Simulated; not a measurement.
Results of a calculation; reference values are marked as such.
Species: neutral einsteinium. Configuration: [Rn] 5f11 7s1 6d1 (not the ground configuration). Level of theory: Dirac Kohn-Sham, BLYP, spin-unpolarised, spherical densities, finite nucleus; open shells are shared between the two j in proportion to 2j + 1; Fermi nuclear charge, rms radius 5.85 fm (estimated from 0.836 A^(1/3) + 0.57 fm) (a radial shooting solver on a logarithmic mesh with Libxc functionals).

Radial electron density D(r) = 4 pi r^2 rho(r):

```
   r/bohr * D(r) (the largest magnitude, 195, reaches the edge; | marks zero)
0.0006014 |    *
0.0007114 |     *
0.0008349 |       *
0.0009876 |         *
 0.001168 |           *
 0.001382 |             *
 0.001635 |                *
 0.001918 |                   *
 0.002269 |                       *
 0.002685 |                           *
 0.003176 |                               *
 0.003757 |                                   *
 0.004409 |                                      *
 0.005215 |                                         *
 0.006169 |                                           *
 0.007298 |                                            *
 0.008564 |                                            *
  0.01013 |                                           *
  0.01198 |                                         *
  0.01418 |                                       *
  0.01677 |                                      *
  0.01968 |                                        *
  0.02328 |                                           *
  0.02754 |                                                *
  0.03257 |                                                     *
  0.03853 |                                                      *
  0.04522 |                                                    *
  0.05349 |                                               *
  0.06328 |                                            *
  0.07485 |                                             *
  0.08855 |                                                  *
   0.1039 |                                                     *
   0.1229 |                                                   *
   0.1454 |                                          *
    0.172 |                                   *
   0.2035 |                                   *
   0.2388 |                                       *
   0.2825 |                                      *
   0.3341 |                              *
   0.3953 |                    *
   0.4676 |              *
   0.5487 |             *
   0.6491 |             *
   0.7678 |          *
   0.9083 |        *
    1.074 |     *
    1.261 |    *
    1.492 |  *
    1.764 | *
    2.087 |*
    2.449 |*
    2.897 *
    3.427 *
    4.054 *
    4.796 *
    5.628 *
    6.658 *
    7.876 *
    9.316 *
    11.02 *
    12.93 *
     15.3 *
     18.1 *
```

D(r) has 4 maxima, at r = 0.00760, 0.0376, 0.106, 0.259 bohr, and minima at 0.0162, 0.0664, 0.186 bohr, inside which lie 2.12, 10.80, 30.26 electrons.

Timing: the calculation behind this needed 0.23 s (wall time) on one thread (processor not recorded).
